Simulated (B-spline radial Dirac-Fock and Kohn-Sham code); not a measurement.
**Two-hole binding energies of Fm⁶²⁺**

System: the Fm⁶²⁺ ion in the configuration [Kr] 4d2.

The run's input, task.json:

```json
{"items": [{
  "Z": 100,
  "q": 62,
  "cfg": [[1, 0, 2], [2, 0, 2], [2, 1, 6], [3, 0, 2], [3, 1, 6], [3, 2, 10], [4, 0, 2], [4, 1, 6], [4, 2, 2]],
  "A": 257,
  "rrms": 5.8852,
  "do": ["binding", "quiet", "double"]
}]}
```

Command: `python xray_run.py task.json out`

Method: multi-electron Dirac-Fock with separately optimised hole states, Breit and Lamb-shift corrections added in first order. Computed with a radial atomic solver. U is the two-hole binding energy less the two single-hole energies, the effective repulsion of the holes after relaxation. Each two-hole energy is an average over J within one jj subconfiguration.

```
          holes  E(a) (eV)  E(b) (eV)  E(ab) (eV)  U (eV)
   1s⁻¹ 3p3/2⁻¹   145673.6     8969.7    154885.7   242.3
   1s⁻¹ 3d3/2⁻¹   145673.6     8350.1    154263.1   239.4
   1s⁻¹ 3d5/2⁻¹   145673.6     8077.9    153977.5   226.0
           2s⁻²    31320.2    31320.2     63096.0   455.5
        2p1/2⁻²    30384.4    30384.4     61359.0   590.2
   2s⁻¹ 2p3/2⁻¹    31320.2    24599.9     56311.8   391.6
2p1/2⁻¹ 2p3/2⁻¹    30384.4    24599.9     55448.2   463.9
   2s⁻¹ 3d3/2⁻¹    31320.2     8350.1     39902.8   232.5
2p1/2⁻¹ 3d3/2⁻¹    30384.4     8350.1     38967.3   232.8
   2p3/2⁻¹ 3s⁻¹    24599.9    10802.9     35623.0   220.3
2p3/2⁻¹ 3p1/2⁻¹    24599.9    10388.6     35225.6   237.1
        3p1/2⁻²    10388.6    10388.6     20968.7   191.5
        3d3/2⁻²     8350.1     8350.1     16885.9   185.8
        3d5/2⁻²     8077.9     8077.9           ?       ?
```

**Question.** Give the missing two-hole energy and U.

**Answer.** E(ab) = 16334.9 eV and U = 179.1 eV.
